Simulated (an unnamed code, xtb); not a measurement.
Stretching the N6–H7 bond in CH5GeN (SMILES [CH3][Ge][NH2]) (multiplicity 1 held, fragments rigid). Energies count from the point at 1.010 Å.
Geometry at that point (charge 0, multiplicity 1):
```xyz
8

Ge    -0.21704    -0.01007     0.44525
C      0.73026     1.39571    -0.65096
H      0.39073     2.39683    -0.38075
H      0.59421     1.25013    -1.72469
H      1.80124     1.34067    -0.42975
N     -0.03644    -1.35483    -0.78605
H      0.40265    -1.26538    -1.69148
H     -0.37012    -2.29050    -0.61313
```

```csv
level,energy at R = 3.233 Å (kcal/mol),cost
GFN2-xTB,113.11,-
R-HF/cc-pVDZ,195.88,-
U-HF/cc-pVDZ,92.48,-
R-MP2/cc-pVDZ,134.11,-
U-MP2/cc-pVDZ,120.40,-
R-SCS-MP2/cc-pVDZ,129.02,-
U-SCS-MP2/cc-pVDZ,120.92,-
R-CCSD/cc-pVDZ,126.65,-
U-CCSD/cc-pVDZ,109.56,-
R-CCSD(T)/cc-pVDZ,98.68,-
U-CCSD(T)/cc-pVDZ,107.32,-
"CASSCF(2,2)/cc-pVDZ",108.51,-
"SC-NEVPT2 on CASSCF(2,2)/cc-pVDZ",115.95,×1
"FIC-NEVPT4(SD) on CASSCF(2,2)/cc-pVDZ",113.63,×1
"FIC-MRCISD on CASSCF(2,2)/cc-pVDZ",114.53,-
"FIC-MRCISD+Q on CASSCF(2,2)/cc-pVDZ",112.99,×1
```

The rows run from 92.48 (U-HF/cc-pVDZ) to 195.88 kcal/mol (R-HF/cc-pVDZ). In cc-pVDZ the value moves R-HF 195.88, R-MP2 134.11, R-CCSD 126.65, R-CCSD(T) 98.68, a shift of -97.20 from R-HF to R-CCSD(T). Restricted coupled cluster breaks down at so long a bond: R-CCSD ends too high and R-CCSD(T) too low (the NEVPT and MRCI rows give 112.99 to 115.95 kcal/mol), which is a failure of the method and not the bond's true energy.

Restricted levels (R-, RO-) in cc, def2 and unpolarised 6-31G sets keep to the state of the molecule at rest. U- levels take the lowest unrestricted solution at each point, which mixes spins at long bonds. Active spaces are followed from a long bond inwards. Curves can end on different states.

Frozen-core correlation. Filled d and f shells under p-block atoms count as core.

Doubts at one or more of the structures used: a restricted determinant that unrestricted orbitals would lower (R-HF/cc-pVDZ, R-MP2/cc-pVDZ, R-SCS-MP2/cc-pVDZ, R-CCSD/cc-pVDZ, R-CCSD(T)/cc-pVDZ); a spin-contaminated determinant (U-HF/cc-pVDZ, U-MP2/cc-pVDZ, U-SCS-MP2/cc-pVDZ, U-CCSD/cc-pVDZ, U-CCSD(T)/cc-pVDZ); other coupled-cluster roots lie near (R-CCSD/cc-pVDZ, R-CCSD(T)/cc-pVDZ); T1 above 0.05 (R-CCSD/cc-pVDZ, U-CCSD/cc-pVDZ, R-CCSD(T)/cc-pVDZ, U-CCSD(T)/cc-pVDZ).

Programs: the unnamed code with Gaussian orbitals; xtb for the GFN methods. Values without a source in brackets are computed. The GFN methods have no spin term and hold the electronic entropy of 300 K.

Costs are rough ratios of core time to FIC-NEVPT4(SD) on CASSCF(2,2)/cc-pVDZ (about 13 s over the structures, on one shared machine); a dash marks a level with no comparable run of its own.
